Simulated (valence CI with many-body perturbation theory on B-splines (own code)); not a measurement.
## Rg80+: key properties

Level of theory: relativistic CI+MBPT: three valence electrons over a frozen Dirac-Fock core [Ar] 3d10, radial functions for each j: 11 s, 11 p, 10 d, 8 f, 5 g, 2 h, with the one-electron correlation potential Σ1, the two-electron term Σ2, the three-electron term Σ3, Breit, model QED; selected CI, second order for the rest, scaled by the run's own slope (own B-spline code, finite nucleus).

No measured spectrum was set against this ion. As an estimate, large intervals hold to a few tenths of a per cent, small ones and those within an open d or f shell to about a per cent. The list stops below the first excitations out of the core. The start configuration was taken from a lighter ion of the sequence.

Levels are named by their leading jj configuration (3d3/2^4 stands for four electrons in 3d with j = 3/2), which in mixed levels can hold well under half, so a name can repeat and another be missing.

Rates and lifetimes use the calculated energies. Strong lines usually hold to 10 to 20 %, long lifetimes can be off by a factor of two.

**Question.** What is the ground level?

**Answer.** (4s^2 4p1/2) J=1/2, composition 100 % 4s2.4p 2P°, g = 0.644.

**Question.** Name the longest-lived excited levels whose lifetime is computed, and their main decay.

**Answer.** (4s 4p3/2 4d5/2) J=9/2 at 180.86 Ry lives 177 ps, mostly by M1 to (4s 4p1/2 4d5/2) J=7/2; (4s^2 4p3/2) J=3/2 at 67.20 Ry lives 102 ps, mostly by E1 to (4s 4p1/2^2) J=1/2.

**Question.** Where does the other parity begin?

**Answer.** At (4s 4p1/2^2) J=1/2, 15.29 Ry.

**Question.** How well does LS coupling describe the low levels?

**Answer.** Among the lowest 20 levels the leading LS term, summed over configurations, holds 64 % on average. For single configurations the figures are 63 % in LS and 98 % in jj coupling. Terms mix most in the J = 3/2 level at 105.00 Ry, where the leading one holds 34 %.

**Question.** Among levels below 236.22 Ry, which E1 lines absorb most strongly from the ground level?

**Answer.** to (4s^2 4d3/2) J=3/2 at 1.017 nm, f = 1.26; to (4s 4p1/2 4p3/2) J=3/2 at 1.096 nm, f = 0.667; to (4s 4p1/2 4p3/2) J=1/2 at 1.093 nm, f = 0.572.

Run time: the run behind this took 70 s of wall time on one thread of Intel Xeon 6975P-C (Granite Rapids). The host was shared, so the time is rough.
